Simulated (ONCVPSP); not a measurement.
Se: ONCV pseudisation with PBE, fully relativistic reference atom.

- Element: Se
- Generator: ONCVPSP 4.0.1
- Type: optimised norm-conserving Vanderbilt (ONCV)
- Functional: PBE
- Relativity: fully relativistic
- Frozen core: [Ar]
- Valence charge: 16
- Reference configuration: 3d10 4s2 4p4
- Partial waves: 4s: rc 1.20 bohr, ncon 4, nbas 7, qcut 4.7 1/bohr, 2 projectors, debl 0.8 Ha; 4p: rc 1.70 bohr, ncon 3, nbas 6, qcut 3.9 1/bohr, 3 projectors, debl 0.9 Ha; 3d: rc 0.75 bohr, ncon 4, nbas 9, qcut 18.3 1/bohr, 3 projectors, debl 3.9 Ha
- Local potential: polynomial inside 0.55 bohr (lpopt 5, dvloc0 -1 Ha)
- Core correction: none

Open shells are filled in proportion to 2j + 1.

(1) Is a potential produced?

Answers

(1) No. ONCVPSP 4.0.1 stopped with "optimize: ERROR ps0norm > uunorm, code will stop": the continuity conditions at rc already need more norm inside rc than the all-electron wave has, so norm conservation cannot be met. It happened in the s channel.

Run time: the ONCVPSP run behind this lasted 0.29 s of wall time on one thread (processor not recorded).
